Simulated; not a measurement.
Species: Pa+. Configuration: [Hg] 5f2 6p4 7s2 6d2 (not the ground configuration). Method: Dirac Kohn-Sham, PBEsol, spin-unpolarised, spherical densities, point nucleus; open shells fill j = l - 1/2 first; computed with a radial shooting solver on a logarithmic mesh with Libxc functionals.

Unscreened Slater integrals over Kohn-Sham orbitals (eV). Large and small components are both included. Empty in this configuration: 5f7/2.

F0(6d3/2,6d3/2): 9.1385
F2(6d3/2,6d3/2): 4.8582
F0(6d3/2,7s1/2): 7.6161
G2(6d3/2,7s1/2): 2.6944
F0(6d3/2,5f5/2): 11.038
F2(6d3/2,5f5/2): 4.0469
G1(6d3/2,5f5/2): 2.7321
G3(6d3/2,5f5/2): 1.9890
F0(6d3/2,6p3/2): 10.504
F2(6d3/2,6p3/2): 5.1356
G1(6d3/2,6p3/2): 5.8311
G3(6d3/2,6p3/2): 3.6514
F0(6d3/2,5f7/2): 10.988
F2(6d3/2,5f7/2): 4.1072
G3(6d3/2,5f7/2): 2.0769
G5(6d3/2,5f7/2): 1.5436
F0(7s1/2,7s1/2): 6.8348
F0(7s1/2,5f5/2): 8.4912
G3(7s1/2,5f5/2): 0.66926
F0(7s1/2,6p3/2): 8.2220
G1(7s1/2,6p3/2): 1.0062
F0(7s1/2,5f7/2): 8.4669
G3(7s1/2,5f7/2): 0.70454
F0(5f5/2,5f5/2): 17.053
F2(5f5/2,5f5/2): 8.3974
F4(5f5/2,5f5/2): 5.4325
F0(5f5/2,6p3/2): 14.333
F2(5f5/2,6p3/2): 6.5905
G2(5f5/2,6p3/2): 4.6542
G4(5f5/2,6p3/2): 3.3980
F0(5f5/2,5f7/2): 16.847
F2(5f5/2,5f7/2): 8.2864
F4(5f5/2,5f7/2): 5.3571
G2(5f5/2,5f7/2): 8.2788
G4(5f5/2,5f7/2): 5.3531
G6(5f5/2,5f7/2): 3.9081
F0(6p3/2,6p3/2): 13.007
F2(6p3/2,6p3/2): 7.1199
F0(6p3/2,5f7/2): 14.223
F2(6p3/2,5f7/2): 6.6094
G2(6p3/2,5f7/2): 4.7689
G4(6p3/2,5f7/2): 3.4654
F0(5f7/2,5f7/2): 16.649
F2(5f7/2,5f7/2): 8.1839
F4(5f7/2,5f7/2): 5.2883
F6(5f7/2,5f7/2): 3.8597

Run time: the calculation behind this took 0.39 s (wall time) on one thread (processor not recorded).
